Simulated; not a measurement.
Question: All-electron atom: Rf in [Rn] 5f14 6d2 7s2 (the NIST ground configuration). All-electron calculation, scalar-relativistic Kohn-Sham, r2SCAN, spin-polarised, spherical densities, finite nucleus; open shells are filled with parallel spins first (spin-orbit coupling, left out, can overturn this in heavy ions); meta-GGA in the generalised Kohn-Sham scheme; Fermi nuclear charge, rms radius 5.95 fm (estimated from 0.836 A^(1/3) + 0.57 fm). Program: a radial shooting solver on a logarithmic mesh with Libxc functionals. Some entries of the table are withheld. Estimate them.

| orbital | occ. | eigenvalue (hartree) | r(max) (bohr) | <r^2> (bohr^2) |
|---|---|---|---|---|
| 1s down | 1 | -5799.357 | 0.006350 | 0.0001811 |
| 1s up | 1 | -5799.357 | 0.006350 | 0.0001811 |
| 2s up | 1 | -1141.143 | 0.03946 | 0.002659 |
| 2s down | 1 | -1141.141 | 0.03946 | 0.002659 |
| 2p up | 3 | -899.0387 | 0.03520 | 0.002577 |
| 2p down | 3 | -899.0374 | 0.03520 | 0.002577 |
| 3s down | 1 | -299.6886 | 0.1129 | 0.01712 |
| 3s up | 1 | -299.6884 | 0.1129 | 0.01712 |
| 3p down | 3 | -234.0992 | 0.1190 | 0.01948 |
| 3p up | 3 | -234.0990 | 0.1190 | 0.01948 |
| 3d up | 5 | -187.6699 | 0.09809 | 0.01647 |
| 3d down | 5 | -187.6694 | 0.09809 | 0.01647 |
| 4s up | 1 | -82.00979 | 0.2502 | 0.07708 |
| 4s down | 1 | -82.00913 | 0.2502 | 0.07708 |
| 4p up | 3 | -60.65750 | 0.2737 | 0.09362 |
| 4p down | 3 | -60.65704 | 0.2737 | 0.09362 |
| 4d up | 5 | -42.87393 | 0.2762 | 0.1011 |
| 4d down | 5 | -42.87324 | 0.2762 | 0.1011 |
| 4f up | 7 | -25.38975 | 0.2353 | 0.09411 |
| 4f down | 7 | -25.38916 | 0.2353 | 0.09410 |
| 5s up | 1 | -19.45406 | 0.5064 | 0.3105 |
| 5s down | 1 | -19.45198 | 0.5064 | 0.3105 |
| 5p up | 3 | -12.57172 | 0.5701 | 0.4049 |
| 5p down | 3 | -12.57044 | 0.5701 | 0.4050 |
| 5d up | 5 | -6.34693 | 0.6317 | 0.5381 |
| 5d down | 5 | -6.34631 | 0.6318 | 0.5380 |
| 6s up | 1 | -2.89235 | 1.050 | 1.473 |
| 6s down | 1 | -2.88162 | 1.049 | 1.460 |
| 6p up | 3 | (1) | 1.285 | 2.429 |
| 6p down | 3 | (2) | 1.279 | 2.381 |
| 5f up | 7 | (3) | 0.7401 | 1.076 |
| 5f down | 7 | (4) | 0.7397 | 1.056 |
| 7s up | 1 | -0.23520 | 2.758 | (5) |
| 7s down | 1 | -0.19498 | 2.846 | (6) |
| 6d up | 2 | -0.09336 | 1.939 | 9.255 |
| 6d down | 0 | -0.04314 | 1.926 | 10.01 |

Answer: 
(1) 6p up eigenvalue (hartree): -1.27417
(2) 6p down eigenvalue (hartree): -1.24299
(3) 5f up eigenvalue (hartree): -0.65569
(4) 5f down eigenvalue (hartree): -0.64912
(5) 7s up <r^2> (bohr^2): 11.90
(6) 7s down <r^2> (bohr^2): 13.23

Time and hardware: the calculation behind this needed 5.5 s on one thread (processor not recorded).
